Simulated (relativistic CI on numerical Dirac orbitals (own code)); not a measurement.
**No¹⁷⁺: q coefficients and field-shift factors**

Computed by Dirac-Coulomb-Breit CI, orbitals from a KLI potential per configuration, derivatives by finite differences, unscaled Slater integrals, QED left out (own radial code, finite nucleus).

Configurations in the expansion (outside the closed core [Xe] 4f14 5d10): 5f⁵6s², 5f³6s²6p7s, 5f³6s²7s², 5f⁵7s². The list is cut by size and lacks configurations that can hold low levels.

With x = (α/α₀)² − 1 an excitation energy changes as ω = ω₀ + qx; K = 2q/ω₀ is the relative enhancement. Terms are leading LS components, so labels can repeat. The field-shift factor is F = δν/δ⟨r²⟩ for the transition from the lowest level.

Lowest level 5f⁵6s² ⁶H°5/2.

```csv
Level,ω₀ (cm⁻¹),q (cm⁻¹),K,F (GHz/fm²)
5f⁵6s² ⁶H°7/2,13756.6,18090,2.63,10.5
5f⁵6s² ⁶F°5/2,20352.9,13860,1.36,9.06
5f⁵6s² ⁶F°3/2,21865.1,16320,1.49,10.5
5f⁵6s² ⁶H°9/2,23922.9,26520,2.22,15.8
5f⁵6s² ⁶F°1/2,24127.8,20010,1.66,12.6
5f⁵6s² ⁶H°11/2,30739.7,27510,1.79,17
5f⁵6s² ⁶F°7/2,31658.9,25390,1.6,16
5f⁵6s² ⁴M°15/2,33527.9,15000,0.895,11.1
5f⁵6s² ⁶H°13/2,35065.3,24750,1.41,16.1
5f⁵6s² ⁶F°9/2,39971.9,27910,1.4,18.1
5f⁵6s² ⁶F°5/2,42812.4,31150,1.46,20
5f⁵6s² ⁶F°11/2,46638.7,28820,1.24,19.3
5f⁵6s² ⁶H°15/2,46875.4,35940,1.53,22.9
5f⁵6s² ⁴F°3/2,47793.2,32760,1.37,21.4
5f⁵6s² ⁴I°9/2,48222.4,27110,1.12,18.6
5f⁵6s² ⁴L°13/2,49577.9,32320,1.3,21.4
5f⁵6s² ⁴P°5/2,49798.6,24240,0.974,17.3
5f⁵6s² ⁴K°11/2,49854.9,32070,1.29,21.2
5f⁵6s² ⁴G°7/2,54724.3,35610,1.3,23.5
5f⁵6s² ²P°1/2,55175.5,26690,0.968,19
5f⁵6s² ⁴M°17/2,55400.0,32510,1.17,22.1
5f⁵6s² ⁶P°3/2,57400.0,25260,0.88,18.5
5f⁵6s² ²G°7/2,61338.1,24430,0.797,18.5
```

At this charge energies of transitions that change n are usually good to better than 1 %, and those within a shell (Δn = 0) to a few per cent. Terms inside the open d or f shell come out 10 to 20 % too wide with unscaled integrals.
